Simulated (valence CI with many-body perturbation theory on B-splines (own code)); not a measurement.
**Energy levels of Pa LXXXIV**

Computed by configuration interaction combined with many-body perturbation theory (CI+MBPT): six valence electrons over a frozen Dirac-Fock core [He], a basis of 9 s, 9 p, 8 d, 6 f, 3 g, 1 h functions for each j, with the one-electron correlation potential Σ1, the two-electron term Σ2, the three-electron term Σ3, Breit, model QED; selected CI, second order for the rest, scaled by the run's own slope (own B-spline code, finite nucleus).

No measured spectrum was set against this ion. As an estimate, large intervals hold to a few tenths of a per cent, small ones and those within an open d or f shell to about a per cent. Among the levels kept, up to 1900 cm⁻¹ of a level comes from second order outside the variational space, and about a tenth of that is noise between levels of different J, which matters for small intervals.

Levels 1 to 45 of 50, with energies above the lowest level, (2s^2 2p1/2^2 2p3/2^2) J=2. "Leading %" is the weight of the configuration and term that name the level; weights of strongly mixed levels are sums over their largest components and can fall short, so below about 35 % the name and the second component can differ from the true leading terms, or belong to a minority configuration. In the jj column 3d3/2^4 stands for four electrons in 3d with j = 3/2.

```tsv
No.	Configuration	Term	J	E (eV)	Leading %	Second component	Leading jj
1	2s2 2p4	3P	2	0	67	33 % 2s2 2p4 1D	2s^2 2p1/2^2 2p3/2^2 (100 %)
2	2s2 2p4	1S	0	84	66	34 % 2s2 2p4 3P	2s^2 2p1/2^2 2p3/2^2 (100 %)
3	2s2 2p4	3P	1	3738	100		2s^2 2p1/2 2p3/2^3 (100 %)
4	2s2 2p4	1D	2	3756	67	33 % 2s2 2p4 3P	2s^2 2p1/2 2p3/2^3 (100 %)
5	2s 2p5	3P°	2	4309	100		2s 2p1/2^2 2p3/2^3 (100 %)
6	2s 2p5	1P°	1	4424	65	35 % 2s 2p5 3P°	2s 2p1/2^2 2p3/2^3 (100 %)
7	2s2 2p4	3P	0	7542	66	34 % 2s2 2p4 1S	2s^2 2p3/2^4 (100 %)
8	2s 2p5	3P°	0	8068	100		2s 2p1/2 2p3/2^4 (100 %)
9	2s 2p5	3P°	1	8111	65	35 % 2s 2p5 1P°	2s 2p1/2 2p3/2^4 (100 %)
10	2p6	1S	0	8782	100		2p1/2^2 2p3/2^4 (100 %)
11	2s2 2p3 3s	3P°	2	13019	49	23 % 2s2 2p3 3s 5S°	2s^2 2p1/2^2 2p3/2 3s (100 %)
12	2s2 2p3 3s	1P°	1	13031	33	28 % 2s2 2p3 3s 3D°	2s^2 2p1/2^2 2p3/2 3s (100 %)
13	2s2 2p3 3p	3P	1	13192	33	19 % 2s2 2p3 3p 5P	2s^2 2p1/2^2 2p3/2 3p1/2 (100 %)
14	2s2 2p3 3p	3D	2	13193	26	20 % 2s2 2p3 3p 3F	2s^2 2p1/2^2 2p3/2 3p1/2 (100 %)
15	2s2 2p3 3p	3D	3	14268	51	23 % 2s2 2p3 3p 5P	2s^2 2p1/2^2 2p3/2 3p3/2 (100 %)
16	2s2 2p3 3p	3P	1	14270	34	27 % 2s2 2p3 3p 1P	2s^2 2p1/2^2 2p3/2 3p3/2 (100 %)
17	2s2 2p3 3p	3P	2	14308	46	17 % 2s2 2p3 3p 1D	2s^2 2p1/2^2 2p3/2 3p3/2 (100 %)
18	2s2 2p3 3p	3P	0	14344	68	32 % 2s2 2p3 3p 1S	2s^2 2p1/2^2 2p3/2 3p3/2 (100 %)
19	2s2 2p3 3d	3D°	2	14425	33	19 % 2s2 2p3 3d 3F°	2s^2 2p1/2^2 2p3/2 3d3/2 (100 %)
20	2s2 2p3 3d	3F°	3	14434	27	22 % 2s2 2p3 3d 3G°	2s^2 2p1/2^2 2p3/2 3d3/2 (100 %)
21	2s2 2p3 3d	3D°	1	14440	36	27 % 2s2 2p3 3d 3P°	2s^2 2p1/2^2 2p3/2 3d3/2 (100 %)
22	2s2 2p3 3d	3P°	0	14448	66	23 % 2s2 2p3 3d 5D°	2s^2 2p1/2^2 2p3/2 3d3/2 (100 %)
23	2s2 2p3 3d	3F°	4	14674	52	23 % 2s2 2p3 3d 5D°	2s^2 2p1/2^2 2p3/2 3d5/2 (100 %)
24	2s2 2p3 3d	3D°	2	14689	34	22 % 2s2 2p3 3d 1D°	2s^2 2p1/2^2 2p3/2 3d5/2 (100 %)
25	2s2 2p3 3d	3D°	3	14708	49	15 % 2s2 2p3 3d 1F°	2s^2 2p1/2^2 2p3/2 3d5/2 (100 %)
26	2s2 2p3 3d	3D°	1	14727	31	30 % 2s2 2p3 3d 1P°	2s^2 2p1/2^2 2p3/2 3d5/2 (100 %)
27	2s2 2p3 3s	5S°	2	16744	55	35 % 2s2 2p3 3s 3D°	2s^2 2p1/2 2p3/2^2 3s (100 %)
28	2s2 2p3 3s	3S°	1	16760	56	44 % 2s2 2p3 3s 3D°	2s^2 2p1/2 2p3/2^2 3s (100 %)
29	2s2 2p3 3s	3D°	3	16767	100		2s^2 2p1/2 2p3/2^2 3s (100 %)
30	2s2 2p3 3s	1D°	2	16780	68	31 % 2s2 2p3 3s 3D°	2s^2 2p1/2 2p3/2^2 3s (100 %)
31	2s2 2p3 3s	3P°	0	16846	100		2s^2 2p1/2 2p3/2^2 3s (100 %)
32	2s2 2p3 3s	3P°	1	16849	67	33 % 2s2 2p3 3s 1P°	2s^2 2p1/2 2p3/2^2 3s (100 %)
33	2s2 2p3 3p	5P	1	16911	46	22 % 2s2 2p3 3p 3D	2s^2 2p1/2 2p3/2^2 3p1/2 (100 %)
34	2s2 2p3 3p	3F	2	16918	34	20 % 2s2 2p3 3p 5P	2s^2 2p1/2 2p3/2^2 3p1/2 (100 %)
35	2s2 2p3 3p	3F	3	16932	44	33 % 2s2 2p3 3p 1F	2s^2 2p1/2 2p3/2^2 3p1/2 (100 %)
36	2s2 2p3 3p	3P	2	16996	49	22 % 2s2 2p3 3p 1D	2s^2 2p1/2 2p3/2^2 3p1/2 (99 %)
37	2s2 2p3 3p	3D	1	17008	74	22 % 2s2 2p3 3p 1P	2s^2 2p1/2 2p3/2^2 3p1/2 (100 %)
38	2s2 2p3 3p	3P	0	17079	66	34 % 2s2 2p3 3p 1S	2s^2 2p1/2 2p3/2^2 3p1/2 (100 %)
39	2s 2p4 3s	5P	3	17239	68	32 % 2s 2p4 3s 3D	2s 2p1/2^2 2p3/2^2 3s (100 %)
40	2s 2p4 3s	3P	2	17280	58	19 % 2s 2p4 3s 3D	2s 2p1/2^2 2p3/2^2 3s (100 %)
41	2s 2p4 3s	3S	1	17388	66	20 % 2s 2p4 3s 5P	2s 2p1/2^2 2p3/2^2 3s (100 %)
42	2s 2p4 3s	1P	1	17398	35	34 % 2s 2p4 3s 3D	2s 2p1/2^2 2p3/2^2 3s (100 %)
43	2s 2p4 3s	3P	2	17409	58	19 % 2s 2p4 3s 1D	2s 2p1/2^2 2p3/2^2 3s (100 %)
44	2s 2p4 3p	3D°	3	17420	41	23 % 2s 2p4 3p 5D°	2s 2p1/2^2 2p3/2^2 3p1/2 (100 %)
45	2s 2p4 3p	5P°	2	17421	29	18 % 2s 2p4 3p 5S°	2s 2p1/2^2 2p3/2^2 3p1/2 (100 %)
```

The ionisation energy to 2s2 2p3 2P°_3/2 of the next ion comes out as 25544 eV (NIST: 25540 ± 190 eV (theoretical)). All 50 levels together are meant to be complete up to 17676 eV.

The calculation behind this took 7.2 min on one thread of Intel Xeon at 2.3 GHz. The host was shared, so the time is rough.
